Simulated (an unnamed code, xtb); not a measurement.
## Relative energy of two isomers of C5H6AlN

Structure a is `C#[C][Al]([CH3])[CH2]C#N`, a singlet and structure b is `C#C[CH2][Al]([CH3])[C]#N`, a singlet. Both are isolated molecules in the gas phase, relaxed with B3LYP-D3(BJ)/def2-SVP, each in the lowest conformer that the search found.

**Question.** Which of the two would you expect CCSD(T)/def2-SVP + ΔMP2/def2-TZVPP electronic energies to favour?

**Answer.** Not settled: CCSD(T)/def2-SVP + ΔMP2/def2-TZVPP gives E(b) − E(a) = +1.60 kcal/mol, but this leans on the basis-set step: CCSD(T) alone gives +1.00 kcal/mol.

How the difference moves with the method:

| level | geometry | E(b) − E(a) (kcal/mol) | departure from the last row (kcal/mol) | job, with rough time for the two |
| --- | --- | --- | --- | --- |
| B3LYP-D3(BJ)/def2-SVP | B3LYP-D3(BJ)/def2-SVP | +1.45 | −0.15 | optimisation, 55 s |
| HF/def2-SVP | B3LYP-D3(BJ)/def2-SVP | +1.15 | −0.45 | part of the CCSD(T) run |
| MP2/def2-SVP | B3LYP-D3(BJ)/def2-SVP | +0.93 | −0.67 | part of the CCSD(T) run |
| CCSD(T)/def2-SVP | B3LYP-D3(BJ)/def2-SVP | +1.00 | −0.60 | single point |
| CCSD(T)/def2-SVP + ΔMP2/def2-TZVPP | B3LYP-D3(BJ)/def2-SVP | +1.60 |  | single point, 24 s |

As drawn, both hold the same kinds of bond in the same numbers.

The largest departure from CCSD(T)/def2-SVP + ΔMP2/def2-TZVPP is that of MP2/def2-SVP, 0.67 kcal/mol. Levels run at GFN2-xTB geometries aren't shown. The last row adds to CCSD(T) the change of the MP2 difference between the two basis sets, here +0.60 kcal/mol.

With thermal terms from frequencies at re-optimised GFN2-xTB minima (ideal gas, soft modes damped towards free rotors, one conformer each, 298.15 K, 1 atm): the zero-point term adds −0.20 kcal/mol; ΔH is +1.48 and ΔG +1.56 kcal/mol.

The correlated steps freeze 11 core orbitals. Codes used: unnamed code, xtb 6.7.1; the last row on 2 threads of AMD EPYC 9R45 96-Core Processor (Zen 5) on a shared host.
